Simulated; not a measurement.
Reactions of `COB(F)Br`.

Computed with an electronic-structure code on PBE0-D4/def2-TZVP structures; ΔE is electronic, products minus reactants. CCSD(T)/CBS is the MP2 limit (def2-TZVPP, def2-QZVPP) plus CCSD(T) − MP2 in def2-TZVPP, frozen cores. This one scheme is used for every species, atoms too. Functionals use def2-TZVPP. No spin–orbit coupling; open shells (•) take unrestricted orbitals. Spin–orbit coupling would lower the free atoms: a little for B, C, F, O; clearly for Br. For Br, Mg, Se outer-core shells are correlated without core-valence functions, so the limit isn't a true one: a few kJ/mol of doubt a bond, and 10 to 20 or more in all where bonds break to atoms. Scalar relativity is left out up to krypton. One conformer a species, not always the lowest.

```
                                          reaction  MP2/CBS(def2) (kJ/mol)  CCSD/CBS(def2) (kJ/mol)  ωB97M-V (kJ/mol)  CCSD(T)/CBS(def2) (kJ/mol)
               `COB(F)Br` + HCl → `COB(F)Cl` + HBr                      -6                       -8               -11                          -7
    `COB(F)Br` + silanol → `O[SiH2]B(F)Br` + CH₃OH                     164                      160               163                         158
              `COB(F)Br` + NH₃ → `NB(F)Br` + CH₃OH                      20                       19                18                          20
`COB(F)Br` + `[MgH][SH]` → `C[S][MgH]` + `OB(F)Br`                     -24                      -18               -17                         -19
          `COB(F)Br` + H₂Se → `C[SeH]` + `OB(F)Br`                     -52                      -45               -44                         -46
             `COB(F)Br` + CH₃OH → `COB(F)OC` + HBr                     -47                      -57               -57                         -54
              `COB(F)Br` + HBr → `COB(Br)Br` + H–F                      49                       64                72                          59
                `COB(F)Br` + H₂S → `COB(F)S` + HBr                      17                       15                13                          14
       `COB(F)Br` → B• + Br• + C• + F• + 3 H• + O•                    3361                     3200              3259                        3253
                `COB(F)Br` + H₂O → `COB(O)F` + HBr                     -42                      -52               -55                         -48
```

Largest T1 diagnostic: 0.014, for B•.

Wall times of runs on species here (2 to 12 atoms): PBE0-D4/def2-TZVPP single point (21 runs), 0.15 to 6 s each on 2 to 4 threads; B97M-V/def2-TZVPP single point (20 runs), 0.45 to 16 s each on 2 to 4 threads; CCSD(T)/def2-TZVPP single point (21 runs), 0.25 s to 3.6 min each on 2 to 4 threads, plus one NVIDIA H100 GPU for 2 of the runs; CCSD(T)/def2-QZVPP single point (11 runs), 0.75 to 87 s each on 2 threads, plus one NVIDIA H100 GPU for 2 of the runs; MP2/def2-QZVPP single point (10 runs), 4.3 to 39 s each on 2 to 4 threads; PBE0-D4/def2-TZVP vibrational analysis (20 runs), 0.8 s to 3.6 min each on 2 to 4 threads. They ran on AMD EPYC 7R13 or Arm Neoverse V1 (where recorded). Some hosts and some GPUs were shared with other jobs. The program was a development build.
